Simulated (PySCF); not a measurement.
Compound: C3H2BrNO.
Bonds: Br1–C2, C2–C3 (aromatic), C3–C4 (aromatic), C4–N5 (aromatic), N5–O6 (aromatic), C2–O6 (aromatic). Hydrogens: H7 on C3; H8 on C4.

Level of theory: core-valence-separated Tamm–Dancoff BHandHLYP/aug-pcX-1 (pcseg-1 on H, def2-SVPD on Br) in PySCF, non-relativistic, gas phase, PBE0-D3(BJ)/def2-SVP geometry. Absolute energies from this functional tend to lie a few eV below measured edges; no shift was applied.

Task: What does the O 1s absorption edge look like?

Result: 
```
E (eV)       f  core hole on  main final orbital  polarisation
532.91  0.0316            O6         LUMO (93 %)  out of plane
535.23  0.0307            O6              spread      in plane
536.04  0.0365            O6       LUMO+1 (40 %)      in plane
536.86  0.0031            O6       LUMO+2 (47 %)      in plane
537.14  0.0001            O6       LUMO+5 (78 %)             –
537.49  0.0106            O6       LUMO+3 (32 %)      in plane
537.98  0.0003            O6       LUMO+4 (34 %)             –
```

The first line with a tenth or more of the strongest one's intensity is at 532.91 eV (f = 0.032), with the hole on O6 (ring oxygen), polarised out of plane: a 1s→π* resonance. The strongest listed is at 536.04 eV (f = 0.037; O6).

Task: What does the N 1s absorption edge look like?

Result: 
| E (eV) | f | core hole on | main final orbital | polarisation |
| --- | --- | --- | --- | --- |
| 397.95 | 0.0584 | N5 | LUMO (73 %) | out of plane |
| 400.36 | 0.0701 | N5 | spread | in plane |
| 402.86 | 0.0009 | N5 | LUMO+2 (50 %) | – |
| 402.89 | 0.0018 | N5 | LUMO+5 (57 %) | out of plane |
| 403.46 | 0.0066 | N5 | LUMO+1 (44 %) | in plane |
| 403.60 | 0.0007 | N5 | LUMO+3 (74 %) | – |
| 403.72 | 0.0034 | N5 | LUMO+2 (45 %) | in plane |

The first line with a tenth or more of the strongest one's intensity is at 397.95 eV (f = 0.058), with the hole on N5 (pyridine-type nitrogen), polarised out of plane: a 1s→π* resonance. The strongest listed is at 400.36 eV (f = 0.070; N5).

Task: Give energies, oscillator strengths and core holes at the C K edge.

Result: 
```json
{"E (eV)": "283.67", "f": "0.0541", "core hole on": "C4", "main final orbital": "LUMO (50 %)", "polarisation": "out of plane"}
{"E (eV)": "283.83", "f": "0.0581", "core hole on": "C3", "main final orbital": "LUMO (52 %)", "polarisation": "out of plane"}
{"E (eV)": "285.20", "f": "0.0700", "core hole on": "C2", "main final orbital": "LUMO (78 %)", "polarisation": "out of plane"}
{"E (eV)": "285.85", "f": "0.0133", "core hole on": "C3", "main final orbital": "LUMO (44 %)", "polarisation": "out of plane"}
{"E (eV)": "286.06", "f": "0.0181", "core hole on": "C3", "main final orbital": "LUMO+2 (42 %)", "polarisation": "in plane"}
{"E (eV)": "286.36", "f": "0.0529", "core hole on": "C2", "main final orbital": "LUMO+1 (60 %)", "polarisation": "in plane"}
{"E (eV)": "286.61", "f": "0.0022", "core hole on": "C3", "main final orbital": "LUMO+1 (43 %)", "polarisation": "in plane"}
{"E (eV)": "287.06", "f": "0.0267", "core hole on": "C4", "main final orbital": "LUMO/LUMO+2 (2 roots, f summed)", "polarisation": "mixed"}
{"E (eV)": "287.67", "f": "0.0007", "core hole on": "C3", "main final orbital": "LUMO+3 (78 %)", "polarisation": "–"}
{"E (eV)": "287.71", "f": "0.0040", "core hole on": "C4", "main final orbital": "LUMO+1 (71 %)", "polarisation": "in plane"}
{"E (eV)": "287.93", "f": "0.0039", "core hole on": "C3", "main final orbital": "LUMO+4 (49 %)", "polarisation": "in plane"}
{"E (eV)": "288.02", "f": "0.0049", "core hole on": "C3", "main final orbital": "LUMO+6 (58 %)", "polarisation": "out of plane"}
{"E (eV)": "288.43", "f": "0.0021", "core hole on": "C4", "main final orbital": "LUMO+3 (44 %)", "polarisation": "in plane"}
{"E (eV)": "288.56", "f": "0.0006", "core hole on": "C3", "main final orbital": "LUMO+7 (44 %)", "polarisation": "–"}
```

The first line with a tenth or more of the strongest one's intensity is at 283.67 eV (f = 0.054), with the hole on C4 (aromatic CH next to a ring nitrogen), polarised out of plane: a 1s→π* resonance. The strongest listed is at 285.20 eV (f = 0.070; C2, 1s→π*).

Roots within 0.03 eV whose holes lie on the same, on equivalent or on shared atoms are summed into one line, and the highest roots are left out, as the search may have cut off their partners. Final orbitals are the ground state's empty Kohn–Sham orbitals. A dash: too weak, shared between unlike atoms, or no plane or axis to refer to.

Task: What are the wavelength and the wavenumber of the 535.23 eV line?

Result: λ = 12398.42 eV Å/535.23 eV = 23.165 Å; 4.3169 × 10⁶ cm⁻¹.

The list ends where the root search ended, not at a threshold. Relativistic effects, spin–orbit coupling among them, are left out although an element past zinc is present.

The run took 13 s of wall time on one thread, Arm Neoverse V2 (aarch64), shared host with 48 logical CPUs at a one-minute load of 22, and the process peaked at 0.85 GiB of memory.
